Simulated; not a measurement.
Calculated with an electronic-structure code (gas phase, PBE0-D4/def2-TZVP geometries, no zero-point term in ΔE). CCSD(T)/CBS is the MP2 limit (def2-TZVPP, def2-QZVPP) plus CCSD(T) − MP2 in def2-TZVPP, frozen cores. This one scheme is used for every species. Functionals use def2-TZVPP. Elements past krypton have def2 core potentials. For In, Sn outer-core shells are correlated without core-valence functions, which leaves a few kJ/mol of doubt a bond. One conformer a species, not always the lowest.

`[OH][InH][Cl]` + `[CH3][SnH2][SiH3]` → `[CH3][SnH2][SiH2][InH][Cl]` + H₂O  (formal exchange of groups at the In–O bond)

```json
{"level": "BHLYP-D4", "ΔE (eV)": "-0.24"}
{"level": "ωB97M-V", "ΔE (eV)": "-0.17"}
{"level": "BLYP", "ΔE (eV)": "-0.02"}
{"level": "r2SCAN", "ΔE (eV)": "-0.15"}
{"level": "PBE0", "ΔE (eV)": "-0.25"}
{"level": "HF/def2-SVP", "ΔE (eV)": "-0.13"}
{"level": "CCSD(T)/def2-TZVPP", "ΔE (eV)": "-0.19"}
{"level": "SCS-MP2/def2-QZVPP", "ΔE (eV)": "-0.13"}
```

(1) What does CCSD(T)/CBS give? (An estimate is asked.)

Largest T1 diagnostic among the species: 0.015.

## Answers

(1) The program gave: -0.22 eV. The listed levels differ from it by -0.02, 0.05, 0.20, 0.07, -0.03, 0.09, 0.03, 0.09 eV.

Leaving LDA and LC-ωPBE aside and taking each functional with its dispersion term where it has one, the values, not all of them listed here, spread over 0.23 eV, from HSE06-D4 to B2PLYP. LDA lies −0.09 eV from PBE without D4. From PBE to PBE0 (25 % exact exchange), in def2-TZVPP and without D4, ΔE moves by −0.05 eV.

CCSD(T)/CBS has its own doubt, a few kJ/mol and more with outer-core shells, so smaller differences from it don't rank the levels.

Wall-clock times of runs on species here (3 to 13 atoms): CCSD(T)/def2-QZVPP single point, 1.4 s on 2 threads; PBE0-D4/def2-TZVP vibrational analysis (4 runs), 0.8 s to 2.5 min each on 2 to 4 threads, plus one NVIDIA H100 GPU for one of the runs. The processor was AMD EPYC 7R13 (where recorded). Some hosts and some GPUs were shared, so the times are rough. The program was a development build.
